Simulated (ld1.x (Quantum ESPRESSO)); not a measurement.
# Building the PAW potential for zinc (LDA (PZ), fully relativistic).

The input file (ld1.x (Quantum ESPRESSO) 7.5):

```
&input
   title='Zn', zed=30., rel=2, dft='PZ', iswitch=3,
   config='[Ar] 3d10 4s2 4p0', rel_dist='average',
   nld=5, rlderiv=2.30, eminld=-3.0, emaxld=5.0, deld=0.02
 /
 &inputp
   pseudotype=3, lpaw=.true., tm=.true., lloc=-2, rcloc=1.75,
   nlcc=.true., new_core_ps=.true.,
   which_augfun='PSQ', rmatch_augfun=0.80,
   file_pseudopw='Zn.UPF', file_wfcaegen='ae.wfc', file_wfcncgen='nc.wfc', file_beta='beta', file_chi='chi', file_wfcusgen='us.wfc'
 /
6
4S  1  0   2.00   0.00  1.55  1.75  0.0
4S  1  0   0.00   1.80  1.55  1.75  0.0
4P  2  1   0.00   0.00  1.75  2.10  0.0
4P  2  1   0.00   2.30  1.75  2.10  0.0
3D  3  2  10.00   0.00  0.85  1.20  0.0
3D  3  2   0.00  -0.15  0.85  1.20  0.0
 &test
   configts(1)='3d10 4s2 4p0'
 /
```

Command:

```bash
ld1.x < Zn.in > Zn.out
```

The program printed (shortened: banner, matrices, multipoles, cross overlaps and the repeated all-electron block are left out):

```
Program LD1 v.7.5
     --------------------------- All-electron run ----------------------------

     Zn
     dirac relativistic calculation

     atomic number is 30.00
     dft =PZ   lsd =0 sic =0 latt =0  beta=0.20 tr2=1.0E-14
     Exchange-correlation= PZ
                           (   1   1   0   0   0   0   0)
     mesh =1201 r(mesh) =  99.36527 a.u. xmin = -7.00 dx = 0.01250
     1 Ry =  13.60569312 eV, c = 137.03599908

     n l j   nl                  e(Ry)          e(Ha)          e(eV)
     Spin orbit split results
     1 0 0.5 1S 1( 2.00)      -698.5801      -349.2900     -9504.6663
     2 0 0.5 2S 1( 2.00)       -84.9472       -42.4736     -1155.7655
     2 1 0.5 2P 1( 2.00)       -74.9007       -37.4504     -1019.0764
     2 1 1.5 2P 1( 4.00)       -73.1500       -36.5750      -995.2565
     3 0 0.5 3S 1( 2.00)        -9.4511        -4.7255      -128.5882
     3 1 0.5 3P 1( 2.00)        -6.2702        -3.1351       -85.3104
     3 1 1.5 3P 1( 4.00)        -6.0439        -3.0220       -82.2317
     3 2 1.5 3D 1( 4.00)        -0.7818        -0.3909       -10.6367
     3 2 2.5 3D 1( 6.00)        -0.7555        -0.3777       -10.2787
     4 0 0.5 4S 1( 2.00)        -0.4575        -0.2288        -6.2253
     4 1 0.5 4P 1( 0.00)        -0.0940        -0.0470        -1.2793
     4 1 1.5 4P 1( 0.00)        -0.0891        -0.0446        -1.2128
     Averaged results
     1 0     1S 1( 2.00)      -698.5801      -349.2900     -9504.6663
     2 0     2S 1( 2.00)       -84.9472       -42.4736     -1155.7655
     2 1     2P 1( 6.00)       -73.7336       -36.8668     -1003.1965
     3 0     3S 1( 2.00)        -9.4511        -4.7255      -128.5882
     3 1     3P 1( 6.00)        -6.1193        -3.0597       -83.2580
     3 2     3D 1(10.00)        -0.7660        -0.3830       -10.4219
     4 0     4S 1( 2.00)        -0.4575        -0.2288        -6.2253
     4 1     4P 1( 0.00)        -0.0908        -0.0454        -1.2349

     final scf error:  6.5E-16 reached in  34 iterations

     Etot =   -3586.762952 Ry,   -1793.381476 Ha,  -48800.396029 eV

     Ekin =    3651.949308 Ry,    1825.974654 Ha,   49687.301590 eV
     Encl =   -8658.824174 Ry,   -4329.412087 Ha, -117809.304512 eV
     Eh   =    1557.752451 Ry,     778.876225 Ha,   21194.301804 eV
     Exc  =    -137.640537 Ry,     -68.820269 Ha,   -1872.694911 eV

     normalization and overlap integrals

     s(1S/1S) =  1.000000  <r> =   0.0504  <r2> =    0.0034  r(max) =   0.0329
     s(2S/2S) =  1.000000  <r> =   0.2264  <r2> =    0.0605  r(max) =   0.1894
     s(2P/2P) =  1.000000  <r> =   0.1961  <r2> =    0.0473  r(max) =   0.1494
     s(2P/2P) =  1.000000  <r> =   0.1995  <r2> =    0.0488  r(max) =   0.1532
     s(3S/3S) =  1.000000  <r> =   0.6822  <r2> =    0.5385  r(max) =   0.5908
     s(3P/3P) =  1.000000  <r> =   0.7067  <r2> =    0.5910  r(max) =   0.5835
     s(3P/3P) =  1.000000  <r> =   0.7177  <r2> =    0.6096  r(max) =   0.5983
     s(3D/3D) =  1.000000  <r> =   0.9068  <r2> =    1.1194  r(max) =   0.5620
     s(3D/3D) =  1.000000  <r> =   0.9156  <r2> =    1.1434  r(max) =   0.5620
     s(4S/4S) =  1.000000  <r> =   2.6304  <r2> =    8.1226  r(max) =   2.0882
     s(4P/4P) =  1.000000  <r> =   4.0930  <r2> =   20.5549  r(max) =   3.0006
     s(4P/4P) =  1.000000  <r> =   4.1731  <r2> =   21.3724  r(max) =   3.0383

     ------------------------ End of All-electron run ------------------------

     --------------------- Generating PAW atomic setup --------------------

      Generating local potential from pseudized AE potential:
      Matching radius rcloc =   1.7500
      Enforcing V''(0)=0 (lloc=-2)

      Local pseudo, rcloc= 1.731 Estimated cut-off energy=    10.70 Ry

      Computing core charge for nlcc:

       r > 0.33 : true rho core
      Core charge pseudized with two Bessel functions
      Integrated core pseudo-charge :  14.16

     Fully relativistic calculation: |psi|^2

     Wfc 4S LC norm =  0.99996121 SC norm =  0.00003582 missing  0.00000297
     Speed at rcutus      0.719 a.u.,  v/c =  0.005248,  (v/c)^2 =  0.00002754

     Wfc 4P LC norm =  0.99998435 SC norm =  0.00001525 missing  0.00000040
     Speed at rcutus      0.451 a.u.,  v/c =  0.003288,  (v/c)^2 =  0.00001081

     Wfc 4P LC norm =  0.99998496 SC norm =  0.00001105 missing  0.00000399
     Speed at rcutus      0.441 a.u.,  v/c =  0.003215,  (v/c)^2 =  0.00001034

     Wfc 3D LC norm =  0.99970385 SC norm =  0.00029613 missing  0.00000002
     Speed at rcutus      1.245 a.u.,  v/c =  0.009084,  (v/c)^2 =  0.00008252

     Wfc 3D LC norm =  0.99970744 SC norm =  0.00029187 missing  0.00000069
     Speed at rcutus      1.255 a.u.,  v/c =  0.009156,  (v/c)^2 =  0.00008383
      Wfc-us  4S rcutus= 1.731  Estimated cut-off energy=    14.00 Ry
      Wfc-us  4S rcutus= 1.731  Estimated cut-off energy=    17.24 Ry
      Wfc-us  4P rcutus= 2.114  Estimated cut-off energy=    16.03 Ry
      Wfc-us  4P rcutus= 2.114  Estimated cut-off energy=    15.98 Ry
      Wfc-us  4P rcutus= 2.114  Estimated cut-off energy=    20.73 Ry
      Wfc-us  4P rcutus= 2.114  Estimated cut-off energy=    20.52 Ry
      Wfc-us  3D rcutus= 1.190  Estimated cut-off energy=    81.84 Ry
      Wfc-us  3D rcutus= 1.190  Estimated cut-off energy=    81.79 Ry
      Wfc-us  3D rcutus= 1.190  Estimated cut-off energy=    87.01 Ry
      Wfc-us  3D rcutus= 1.190  Estimated cut-off energy=    86.60 Ry

     Required augmentation: PSQ   radius:    0.800000

     Q pseudized with Bessel functions
     Expected ecutrho=     604.1097 due to l1=  2   l2=  2

     Estimated PAW energy = -238.467327 Ryd

     ------------------- End of pseudopotential generation -------------------

     Computing logarithmic derivative in   2.29348
     Computing logarithmic derivative in   2.29348
     Computing the partial wave expansion
     R is outside the sphere for l=    0 j= 0.50
     R is outside the sphere for l=    0 j= 0.50
     R is outside the sphere for l=    1 j= 0.50
     R is outside the sphere for l=    1 j= 0.50
     R is outside the sphere for l=    1 j= 1.50
     R is outside the sphere for l=    1 j= 1.50
     R is outside the sphere for l=    2 j= 1.50
     R is outside the sphere for l=    2 j= 1.50
     R is outside the sphere for l=    2 j= 2.50
     R is outside the sphere for l=    2 j= 2.50

     ---------------------- Testing the pseudopotential ----------------------

     Zn
     dirac relativistic calculation

     atomic number is 30.00   valence charge is 12.00
     dft = SLA  PZ   NOGX NOGC   lsd =0 sic =0 latt =0  beta=0.20 tr2=1.0E-14
     mesh =1201 r(mesh) =  99.36527 xmin = -7.00 dx = 0.01250

     n l  j  nl             e AE (Ry)       e PS (Ry)    De AE-PS (Ry)
     3 2 1.5 3D   1( 4.00)       -0.78178       -0.78179        0.00000
     3 2 2.5 3D   1( 6.00)       -0.75547       -0.75547        0.00001
     1 0 0.5 4S   1( 2.00)       -0.45755       -0.45755        0.00000
     2 1 0.5 4P   1( 0.00)       -0.09402       -0.09402       -0.00000
     2 1 1.5 4P   1( 0.00)       -0.08914       -0.08914        0.00000

     eps = 1.5E-15  iter =  4

     Etot =   -3586.762952 Ry,   -1793.381476 Ha,  -48800.396029 eV
     Etotps =  -238.467341 Ry,    -119.233670 Ha,   -3244.513461 eV

     Ekin =     227.184407 Ry,     113.592204 Ha,    3091.001329 eV
     Encl =    -451.040873 Ry,    -225.520437 Ha,   -6136.723710 eV
     Ehrt =     123.029667 Ry,      61.514834 Ha,    1673.903896 eV
     Ecxc =    -137.640542 Ry,     -68.820271 Ha,   -1872.694976 eV
     (Ecc =     -51.464194 Ry,     -25.732097 Ha,    -700.206033 eV)

     ---------------------- End of pseudopotential test ----------------------
```

Generation and configuration tests took about 3.2 s on one core of a shared server CPU.
